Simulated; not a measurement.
Two members of one family (Series GeMeX3), computed with an electronic-structure code in the gas phase. The two geometries come from different levels. Binding counts from free atoms in the multiplicity of their measured ground term, without zero-point energy. The structures are stationary points that may keep the symmetry of their start.

First: GeMeF3 (singlet, charge 0, PBE0-D4/def2-SVP geometry).

```xyz
8

Ge   -0.2505   -0.7976   -0.0035
C     0.3209    1.0239    0.0047
H     0.3712    1.3846    1.0406
H    -0.3952    1.6320   -0.5634
H     1.3148    1.0955   -0.4591
F    -0.4131   -1.4517   -1.5845
F    -1.7778   -1.0345    0.7474
F     0.8295   -1.8522    0.8177
```

| level | HOMO (eV) | LUMO (eV) | gap (eV) | binding per atom (eV) |
| --- | --- | --- | --- | --- |
| PBE-D4/def2-TZVP | -8.93 | -1.28 | 7.66 | 4.01 |
| r2SCAN-D4/def2-TZVP | -9.33 | -0.82 | 8.51 | 3.96 |
| PBE0-D4/def2-SVP | -10.46 | 0.01 | 10.47 | 3.91 |
| r2SCAN0-D4/def2-TZVP | -10.80 | 0.10 | 10.90 | 3.86 |
| LC-ωPBE/def2-TZVP | -13.29 | 2.14 | 15.42 | 3.95 |

Second: GeMe(OMe)3 (singlet, charge 0, PBE-D4/def2-SVP geometry).

Cartesian coordinates in Å:
```
Ge 0.3844 -0.3511 -0.4840
C 1.8677 -1.3767 -1.1890
H 1.8281 -2.4126 -0.7999
H 2.8227 -0.9006 -0.8970
H 1.7871 -1.4002 -2.2921
O 0.9697 1.3348 -0.2618
C 0.0548 2.3570 0.0956
H 0.6338 3.2461 0.4256
H -0.6188 2.0605 0.9339
H -0.5845 2.6681 -0.7630
O -0.3022 -0.8938 1.0931
C 0.4962 -0.8260 2.2598
H 1.3359 -1.5614 2.2484
H -0.1433 -1.0644 3.1355
H 0.9375 0.1849 2.4226
O -1.0064 -0.4596 -1.5971
C -2.3334 -0.2014 -1.1603
H -3.0317 -0.6999 -1.8663
H -2.5684 0.8887 -1.1656
H -2.5292 -0.5925 -0.1384
```

Estimate the same table for the second.


| level | HOMO (eV) | LUMO (eV) | gap (eV) | binding per atom (eV) |
| --- | --- | --- | --- | --- |
| PBE-D4/def2-TZVP | -6.12 | -0.49 | 5.63 | 4.02 |
| r2SCAN-D4/def2-TZVP | -6.47 | -0.06 | 6.41 | 3.95 |
| PBE0-D4/def2-SVP | -7.58 | 0.91 | 8.49 | 3.97 |
| r2SCAN0-D4/def2-TZVP | -7.96 | 0.80 | 8.76 | 3.89 |
| LC-ωPBE/def2-TZVP | -10.50 | 2.76 | 13.26 | 3.93 |

Cost: 20 timed runs behind this (inputs of 8 to 20 atoms) took 1.2 to 89 s of wall time each (median 9 s), on 2 to 4 threads of AMD EPYC 7R13 or Arm Neoverse V1, plus one NVIDIA H100 GPU for 9 of the runs. For example: PBE-D4/def2-TZVP single point (4 runs, 8 to 20 atoms), 1.6 to 17 s each on 2 to 4 threads, plus one NVIDIA H100 GPU for one of the runs; PBE-D4/def2-SVP relaxation (20 atoms), 89 s on one NVIDIA H100 GPU, with 2 threads. Each time covers all that its run computed. The hosts and some GPUs were shared, so the times are rough. The program was a development build.
